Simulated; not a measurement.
Ac4+, configuration [Hg] 6p5. Calculated with a radial shooting solver on a logarithmic mesh with Libxc functionals: scalar-relativistic Kohn-Sham, PBE, spin-polarised, spherical densities, finite nucleus; open shells are filled with parallel spins first (spin-orbit coupling, left out, can overturn this in heavy ions); Fermi nuclear charge, rms radius 5.6697 fm.

Local quantities along the radius. ELF = 1/(1 + alpha^2) is the electron localisation function; alpha = (tau - tau_W)/tau_unif compares the Pauli kinetic energy density with that of the uniform gas (summed over spins); 4 pi r^2 rho is in e/bohr; r v_xc is r times the local exchange-correlation potential of spin up (hartree bohr); -r V(r) is the screened charge that the Kohn-Sham potential of spin up presents (atomic units). tau is taken from the large components.

r (bohr),ELF,alpha,4 pi r^2 rho,r v_xc,-r V(r)
0.001015,1.000,0.02163,18.95,-0.1625,88.43
0.001182,0.999,0.02305,23.19,-0.1739,88.32
0.001365,0.999,0.02470,27.94,-0.1864,88.21
0.001576,0.999,0.02673,33.49,-0.2007,88.07
0.001835,0.999,0.02940,40.28,-0.2178,87.91
0.002119,0.999,0.03258,47.64,-0.2358,87.73
0.002448,0.999,0.03660,55.89,-0.2557,87.53
0.002849,0.998,0.04211,65.48,-0.2784,87.28
0.003291,0.998,0.04897,75.26,-0.3016,87.00
0.003831,0.997,0.05869,86.01,-0.3274,86.68
0.004424,0.995,0.07128,96.20,-0.3528,86.32
0.00511,0.992,0.08876,105.9,-0.3787,85.91
0.005948,0.987,0.1153,114.9,-0.4058,85.43
0.00687,0.977,0.1522,121.6,-0.4305,84.90
0.007934,0.959,0.2071,125.8,-0.4535,84.31
0.009236,0.919,0.2959,127.3,-0.4750,83.60
0.01067,0.847,0.4248,125.7,-0.4922,82.84
0.01232,0.726,0.6147,121.9,-0.5062,81.99
0.01434,0.559,0.8881,116.8,-0.5181,80.98
0.01656,0.419,1.177,113.0,-0.5279,79.90
0.01913,0.344,1.381,112.4,-0.5411,78.70
0.02227,0.347,1.373,117.3,-0.5716,77.30
0.02572,0.424,1.166,127.8,-0.6266,75.85
0.0297,0.549,0.9064,142.7,-0.6992,74.25
0.03457,0.672,0.6989,159.3,-0.7769,72.38
0.03993,0.735,0.6000,170.4,-0.8384,70.43
0.04611,0.735,0.6002,172.8,-0.8804,68.31
0.05368,0.656,0.7247,164.5,-0.9003,65.87
0.062,0.510,0.9804,150.6,-0.8997,63.36
0.07218,0.374,1.293,138.6,-0.8966,60.52
0.08336,0.360,1.333,137.6,-0.9325,57.68
0.09627,0.470,1.061,147.9,-1.034,54.70
0.1121,0.630,0.7666,161.8,-1.155,51.41
0.1294,0.706,0.6450,164.5,-1.228,48.15
0.1495,0.667,0.7058,149.7,-1.238,44.77
0.174,0.482,1.036,122.3,-1.185,41.12
0.201,0.314,1.480,102.2,-1.126,37.59
0.2321,0.342,1.386,99.69,-1.189,34.11
0.2702,0.551,0.9033,110.7,-1.361,30.52
0.312,0.695,0.6621,116.8,-1.482,27.19
0.3604,0.709,0.6400,106.2,-1.505,24.03
0.4195,0.593,0.8289,80.50,-1.420,20.96
0.4845,0.399,1.228,56.31,-1.289,18.33
0.5595,0.316,1.471,41.98,-1.206,15.97
0.6514,0.451,1.104,36.44,-1.265,13.83
0.7523,0.626,0.7735,33.29,-1.330,12.02
0.8688,0.653,0.7297,27.79,-1.319,10.40
1.011,0.536,0.9304,20.24,-1.232,8.922
1.168,0.397,1.233,14.17,-1.135,7.770
1.36,0.377,1.287,10.17,-1.091,6.839
1.57,0.509,0.9823,7.900,-1.109,6.202
1.814,0.670,0.7014,5.966,-1.101,5.715
2.111,0.733,0.6029,3.870,-1.007,5.296
2.438,0.675,0.6932,2.121,-0.8320,4.951
2.816,0.490,1.019,0.9351,-0.6585,4.699
3.278,0.214,1.915,0.3031,-0.5682,4.578
3.786,0.052,4.279,0.07821,-0.4666,4.469
4.373,0.007,11.93,0.01455,-0.3088,4.309
5.09,0.000,46.10,0.001641,-0.1615,4.162
5.879,0.000,221.8,0.0001341,-0.07369,4.074

On this mesh the ELF has minima near r = 0.019, 0.083, 0.20, 0.56, 1.4 bohr, which separate the shells, and maxima near 0.040 (0.74), 0.13 (0.71), 0.36 (0.71), 0.87 (0.65), 2.1 (0.73).

The calculation behind this needed 0.32 s on one thread (processor not recorded).
